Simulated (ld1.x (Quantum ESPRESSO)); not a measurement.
## Building the TM potential for Ac (PBEsol, scalar-relativistic).

Input for ld1.x (Quantum ESPRESSO) 7.5:

```
&input
   title='Ac', zed=89., rel=1, dft='PBESOL', iswitch=3,
   config='[Rn] 5f0 6d1 7s1.5 7p0',
   nld=4, rlderiv=3.75, eminld=-5.0, emaxld=5.0, deld=0.02
 /
 &inputp
   pseudotype=2, tm=.true., lloc=0,
   nlcc=.false.,
   file_pseudopw='Ac.UPF', file_wfcaegen='ae.wfc', file_wfcncgen='nc.wfc', file_beta='beta', file_chi='chi'
 /
4
6P  2  1   6.00   0.00  3.45  3.45  0.0
6D  3  2   1.00   0.00  2.65  2.65  0.0
5F  4  3   0.00   0.00  1.90  1.90  0.0
6S  1  0   2.00   0.00  2.65  2.65  0.0
 &test
   configts(1)='5f0 6s2 6p6 6d1 7s1.5 7p0'
 /
```

Command:

```bash
ld1.x < Ac.in > Ac.out
```

Resulting log (shortened: banner, matrices, multipoles, cross overlaps and the repeated all-electron block are left out):

```
Program LD1 v.7.5
     --------------------------- All-electron run ----------------------------

     Ac
     scalar relativistic calculation

     atomic number is 89.00
     dft =PBESOL   lsd =0 sic =0 latt =0  beta=0.20 tr2=1.0E-14
     Exchange-correlation= PBESOL
                           (   1   4  10   8   0   0   0)
     mesh =1289 r(mesh) = 100.62127 a.u. xmin = -7.00 dx = 0.01250
     1 Ry =  13.60569312 eV, c = 137.03599908

     n l     nl                  e(Ry)          e(Ha)          e(eV)
     1 0     1S 1( 2.00)     -7871.1424     -3935.5712   -107092.3480
     2 0     2S 1( 2.00)     -1453.2541      -726.6271    -19772.5294
     2 1     2P 1( 6.00)     -1219.9441      -609.9721    -16598.1856
     3 0     3S 1( 2.00)      -362.5348      -181.2674     -4932.5366
     3 1     3P 1( 6.00)      -297.2333      -148.6166     -4044.0645
     4 0     4S 1( 2.00)       -90.2051       -45.1026     -1227.3035
     4 1     4P 1( 6.00)       -68.8563       -34.4282      -936.8380
     3 2     3D 1(10.00)      -237.8122      -118.9061     -3235.6004
     5 0     5S 1( 2.00)       -19.5170        -9.7585      -265.5416
     5 1     5P 1( 6.00)       -13.0715        -6.5357      -177.8463
     4 2     4D 1(10.00)       -46.4377       -23.2189      -631.8177
     6 0     6S 1( 2.00)        -3.1913        -1.5957       -43.4199
     5 2     5D 1(10.00)        -6.0917        -3.0458       -82.8817
     4 3     4F 1(14.00)       -22.3125       -11.1562      -303.5770
     6 1     6P 1( 6.00)        -1.6832        -0.8416       -22.9014
     5 3     5F 1( 0.00)        -0.1977        -0.0988        -2.6897
     6 2     6D 1( 1.00)        -0.3510        -0.1755        -4.7754
     7 0     7S 1( 1.50)        -0.4614        -0.2307        -6.2779
     7 1     7P 1( 0.00)        -0.2256        -0.1128        -3.0688

     final scf error:  9.3E-15 reached in  37 iterations

     Etot =  -51394.700530 Ry,  -25697.350265 Ha, -699260.523558 eV

     Ekin =   59713.927047 Ry,   29856.963524 Ha,  812449.366574 eV
     Encl = -129483.851100 Ry,  -64741.925550 Ha,-1761717.542452 eV
     Eh   =   19251.880746 Ry,    9625.940373 Ha,  261935.181471 eV
     Exc  =    -876.657223 Ry,    -438.328612 Ha,  -11927.529152 eV

     normalization and overlap integrals

     s(1S/1S) =  1.000000  <r> =   0.0143  <r2> =    0.0003  r(max) =   0.0086
     s(2S/2S) =  1.000000  <r> =   0.0602  <r2> =    0.0043  r(max) =   0.0510
     s(2P/2P) =  1.000000  <r> =   0.0556  <r2> =    0.0038  r(max) =   0.0428
     s(3S/3S) =  1.000000  <r> =   0.1552  <r2> =    0.0276  r(max) =   0.1439
     s(3P/3P) =  1.000000  <r> =   0.1588  <r2> =    0.0293  r(max) =   0.1457
     s(4S/4S) =  1.000000  <r> =   0.3377  <r2> =    0.1286  r(max) =   0.3203
     s(4P/4P) =  1.000000  <r> =   0.3626  <r2> =    0.1493  r(max) =   0.3409
     s(3D/3D) =  1.000000  <r> =   0.1442  <r2> =    0.0243  r(max) =   0.1193
     s(5S/5S) =  1.000000  <r> =   0.7138  <r2> =    0.5694  r(max) =   0.6696
     s(5P/5P) =  1.000000  <r> =   0.8047  <r2> =    0.7268  r(max) =   0.7493
     s(4D/4D) =  1.000000  <r> =   0.3774  <r2> =    0.1640  r(max) =   0.3452
     s(6S/6S) =  1.000000  <r> =   1.5982  <r2> =    2.8532  r(max) =   1.4533
     s(5D/5D) =  1.000000  <r> =   0.9609  <r2> =    1.0500  r(max) =   0.8597
     s(4F/4F) =  1.000000  <r> =   0.3788  <r2> =    0.1688  r(max) =   0.3009
     s(6P/6P) =  1.000000  <r> =   1.9725  <r2> =    4.3796  r(max) =   1.7531
     s(5F/5F) =  1.000000  <r> =   2.0163  <r2> =    5.4921  r(max) =   1.2666
     s(6D/6D) =  1.000000  <r> =   3.3408  <r2> =   13.0627  r(max) =   2.6153
     s(7S/7S) =  1.000000  <r> =   4.1409  <r2> =   19.2171  r(max) =   3.6651
     s(7P/7P) =  1.000000  <r> =   5.6335  <r2> =   35.7511  r(max) =   4.8859

     ------------------------ End of All-electron run ------------------------

     --------------------- Generating NC pseudopotential ---------------------

      Generating local pot.: lloc=0, matching radius rcloc =   2.6500

      Wfc   6P  rcut= 3.443  Using Troullier-Martins method

      Wfc   6D  rcut= 2.681  Using Troullier-Martins method

      Wfc   5F  rcut= 1.890  Using Troullier-Martins method

     ------------------- End of pseudopotential generation -------------------

     Computing logarithmic derivative in   3.73457

       Warning: n=2, l=1 expected 0 nodes, found 1
       Setting wfc to zero for this iteration
       (This warning will only be printed once per wavefunction)

     Message from routine run_pseudo:
     Warning: convergence not achieved
     Computing logarithmic derivative in   3.73457
     Computing the partial wave expansion
       no projector for channel:   0
     R is outside the sphere for l=    1 j= 0.00
     R is outside the sphere for l=    2 j= 0.00
     R is outside the sphere for l=    3 j= 0.00

     ---------------------- Testing the pseudopotential ----------------------

     Ac
     scalar relativistic calculation

     atomic number is 89.00   valence charge is 11.00
     dft =PBESOL   lsd =0 sic =0 latt =0  beta=0.20 tr2=1.0E-14
     mesh =1289 r(mesh) = 100.62127 xmin = -7.00 dx = 0.01250

     n l     nl             e AE (Ry)        e PS (Ry)    De AE-PS (Ry)
     4 3     5F   1( 0.00)       -0.19769       -0.05931       -0.13838  !
     1 0     6S   1( 2.00)       -3.19130       -2.86164       -0.32966  !
     2 1     6P   1( 6.00)       -1.68322       -1.36904       -0.31418  !
     3 2     6D   1( 1.00)       -0.35099       -0.13325       -0.21774  !
     2 0     7S   1( 1.50)       -0.46142       -0.39318       -0.06824  !
     3 1     7P   1( 0.00)       -0.22555       -0.09566       -0.12989  !

     eps = 1.0E-11  iter =201

     Etot =  -51394.700530 Ry,  -25697.350265 Ha, -699260.523558 eV
     Etotps =   -57.009463 Ry,     -28.504732 Ha,    -775.653264 eV

     Ekin =      12.485690 Ry,       6.242845 Ha,     169.876462 eV
     Encl =    -109.105653 Ry,     -54.552826 Ha,   -1484.458032 eV
     Ehrt =      44.597939 Ry,      22.298969 Ha,     606.785866 eV
     Ecxc =      -7.384612 Ry,      -3.692306 Ha,    -100.472760 eV
     Epseu=       2.397173 Ry,       1.198586 Ha,      32.615199 eV

     ---------------------- End of pseudopotential test ----------------------
```

Generation and configuration tests took about 4.5 s on one core of a shared server CPU.

Transferability test of the new file with ld1.x, input:

```
&input
   title='Ac', zed=89., rel=1, dft='PBESOL', iswitch=2,
   config='[Rn] 5f0 6d1 7s1.5 7p0'
 /
 &test
   file_pseudo='Ac.UPF', nconf=8,
   configts(1)='5f0 6s2 6p6 6d1 7s1.5 7p0',
   configts(2)='5f0 6s2 6p6 6d1 7s2 7p0',
   configts(3)='5f0 6s2 6p6 6d1 7s1 7p0',
   configts(4)='5f0 6s2 6p6 6d1 7s0 7p0',
   configts(5)='5f0 6s2 6p6 6d1 7s0 7p1',
   configts(6)='5f0 6s2 6p6 6d1 7s0 7p2',
   configts(7)='5f0 6s2 6p6 6d0 7s2 7p0',
   configts(8)='5f0 6s1 6p6 6d1 7s2 7p0'
 /
```

```bash
ld1.x < Ac.test.in > Ac.test.out
```

Pseudopotential blocks of its output, shortened (energy terms left out; the distinct warnings before each block abridged to one line each):

```
     Warning: convergence not achieved
     Warning: n=2, l=1 expected 0 nodes, found 1
     ---------------------- Testing the pseudopotential ----------------------

     n l     nl             e AE (Ry)        e PS (Ry)    De AE-PS (Ry)
     4 3     5F   1( 0.00)       -0.19769       -0.05931       -0.13838  !
     1 0     6S   1( 2.00)       -3.19130       -2.86164       -0.32966  !
     2 1     6P   1( 6.00)       -1.68322       -1.36904       -0.31418  !
     3 2     6D   1( 1.00)       -0.35099       -0.13325       -0.21774  !
     2 0     7S   1( 1.50)       -0.46142       -0.39318       -0.06824  !
     3 1     7P   1( 0.00)       -0.22555       -0.09566       -0.12989  !

     eps = 2.4E-12  iter =201

     Etot =  -51394.700530 Ry,  -25697.350265 Ha, -699260.523558 eV
     Etotps =   -57.009463 Ry,     -28.504732 Ha,    -775.653265 eV

     ---------------------- End of pseudopotential test ----------------------

          Warning: convergence not achieved
     ---------------------- Testing the pseudopotential ----------------------

     n l     nl             e AE (Ry)        e PS (Ry)    De AE-PS (Ry)
     4 3     5F   1( 0.00)        0.00039        0.00012        0.00028
     1 0     6S   1( 2.00)       -2.98754       -2.62761       -0.35993  !
     2 1     6P   1( 6.00)       -1.48021       -1.13997       -0.34025  !
     3 2     6D   1( 1.00)       -0.16682       -0.00000       -0.16682  !
     2 0     7S   1( 2.00)       -0.29209       -0.20076       -0.09133  !
     3 1     7P   1( 0.00)       -0.08558       -0.02567       -0.05991  !

     eps = 3.2E-08  iter =201

     Etot =  -51394.888394 Ry,  -25697.444197 Ha, -699263.079575 eV
     Etotps =   -57.213359 Ry,     -28.606680 Ha,    -778.427409 eV
     dEtot_ae =      -0.187864 Ry
     dEtot_ps =      -0.203896 Ry,   Delta E=       0.016032 Ry

     ---------------------- End of pseudopotential test ----------------------

          ---------------------- Testing the pseudopotential ----------------------

     n l     nl             e AE (Ry)        e PS (Ry)    De AE-PS (Ry)
     4 3     5F   1( 0.00)       -0.41453       -0.12692       -0.28761  !
     1 0     6S   1( 2.00)       -3.41395       -3.09927       -0.31468  !
     2 1     6P   1( 6.00)       -1.90424       -1.60040       -0.30384  !
     3 2     6D   1( 1.00)       -0.54948       -0.32611       -0.22337  !
     2 0     7S   1( 1.00)       -0.64006       -0.58850       -0.05156  !
     3 1     7P   1( 0.00)       -0.37594       -0.24728       -0.12867  !

     eps = 9.3E-15  iter =116

     Etot =  -51394.425553 Ry,  -25697.212776 Ha, -699256.782301 eV
     Etotps =   -56.764730 Ry,     -28.382365 Ha,    -772.323503 eV
     dEtot_ae =       0.274977 Ry
     dEtot_ps =       0.244733 Ry,   Delta E=       0.030244 Ry

     ---------------------- End of pseudopotential test ----------------------

          ---------------------- Testing the pseudopotential ----------------------

     n l     nl             e AE (Ry)        e PS (Ry)    De AE-PS (Ry)
     4 3     5F   1( 0.00)       -0.89388       -0.64389       -0.24998  !
     1 0     6S   1( 2.00)       -3.90649       -3.64771       -0.25878  !
     2 1     6P   1( 6.00)       -2.39010       -2.12849       -0.26161  !
     3 2     6D   1( 1.00)       -0.97990       -0.76371       -0.21619  !
     2 0     7S   1( 0.00)       -1.01660       -1.02477        0.00818  !
     3 1     7P   1( 0.00)       -0.69726       -0.59029       -0.10696  !

     eps = 6.9E-15  iter =159

     Etot =  -51393.599605 Ry,  -25696.799803 Ha, -699245.544716 eV
     Etotps =   -55.963148 Ry,     -27.981574 Ha,    -761.417419 eV
     dEtot_ae =       1.100925 Ry
     dEtot_ps =       1.046315 Ry,   Delta E=       0.054609 Ry

     ---------------------- End of pseudopotential test ----------------------

          Warning: convergence not achieved
     ---------------------- Testing the pseudopotential ----------------------

     n l     nl             e AE (Ry)        e PS (Ry)    De AE-PS (Ry)
     4 3     5F   1( 0.00)       -0.50190       -0.25395       -0.24795  !
     1 0     6S   1( 2.00)       -3.50862       -3.24718       -0.26145  !
     2 1     6P   1( 6.00)       -1.99482       -1.73207       -0.26275  !
     3 2     6D   1( 1.00)       -0.61531       -0.40957       -0.20574  !
     2 0     7S   1( 0.00)       -0.69150       -0.67294       -0.01856  !
     3 1     7P   1( 1.00)       -0.42709       -0.31266       -0.11443  !

     eps = 8.7E-12  iter =201

     Etot =  -51394.161209 Ry,  -25697.080605 Ha, -699253.185727 eV
     Etotps =   -56.414221 Ry,     -28.207110 Ha,    -767.554573 eV
     dEtot_ae =       0.539321 Ry
     dEtot_ps =       0.595243 Ry,   Delta E=      -0.055922 Ry

     ---------------------- End of pseudopotential test ----------------------

          Warning: convergence not achieved
     ---------------------- Testing the pseudopotential ----------------------

     n l     nl             e AE (Ry)        e PS (Ry)    De AE-PS (Ry)
     4 3     5F   1( 0.00)       -0.17088       -0.05126       -0.11961  !
     1 0     6S   1( 2.00)       -3.17468       -2.92182       -0.25286  !
     2 1     6P   1( 6.00)       -1.66149       -1.40792       -0.25357  !
     3 2     6D   1( 1.00)       -0.29737       -0.10639       -0.19099  !
     2 0     7S   1( 0.00)       -0.39259       -0.36763       -0.02496  !
     3 1     7P   1( 2.00)       -0.16641       -0.05391       -0.11250  !

     eps = 4.1E-12  iter =201

     Etot =  -51394.455581 Ry,  -25697.227790 Ha, -699257.190852 eV
     Etotps =   -56.593637 Ry,     -28.296819 Ha,    -769.995662 eV
     dEtot_ae =       0.244949 Ry
     dEtot_ps =       0.415826 Ry,   Delta E=      -0.170877 Ry

     ---------------------- End of pseudopotential test ----------------------

          Warning: convergence not achieved
     ---------------------- Testing the pseudopotential ----------------------

     n l     nl             e AE (Ry)        e PS (Ry)    De AE-PS (Ry)
     4 3     5F   1( 0.00)       -0.49971       -0.14991       -0.34980  !
     1 0     6S   1( 2.00)       -3.50901       -3.08713       -0.42188  !
     2 1     6P   1( 6.00)       -1.98895       -1.59858       -0.39037  !
     3 2     6D   1( 0.00)       -0.60665       -0.33162       -0.27503  !
     2 0     7S   1( 2.00)       -0.68471       -0.58808       -0.09663  !
     3 1     7P   1( 0.00)       -0.40707       -0.24728       -0.15980  !

     eps = 1.9E-11  iter =201

     Etot =  -51394.509771 Ry,  -25697.254886 Ha, -699257.928154 eV
     Etotps =   -57.024155 Ry,     -28.512077 Ha,    -775.853147 eV
     dEtot_ae =       0.190759 Ry
     dEtot_ps =      -0.014691 Ry,   Delta E=       0.205450 Ry

     ---------------------- End of pseudopotential test ----------------------

          ---------------------- Testing the pseudopotential ----------------------

     n l     nl             e AE (Ry)        e PS (Ry)    De AE-PS (Ry)
     4 3     5F   1( 0.00)       -0.71240       -0.30873       -0.40367  !
     1 0     6S   1( 1.00)       -3.73276       -3.31868       -0.41408  !
     2 1     6P   1( 6.00)       -2.16462       -1.77582       -0.38880  !
     3 2     6D   1( 1.00)       -0.69405       -0.40224       -0.29181  !
     2 0     7S   1( 2.00)       -0.73201       -0.67742       -0.05460  !
     3 1     7P   1( 0.00)       -0.42868       -0.27811       -0.15058  !

     eps = 8.8E-15  iter = 70

     Etot =  -51391.539665 Ry,  -25695.769833 Ha, -699217.517804 eV
     Etotps =   -54.187035 Ry,     -27.093517 Ha,    -737.252164 eV
     dEtot_ae =       3.160865 Ry
     dEtot_ps =       2.822429 Ry,   Delta E=       0.338436 Ry

     ---------------------- End of pseudopotential test ----------------------
```
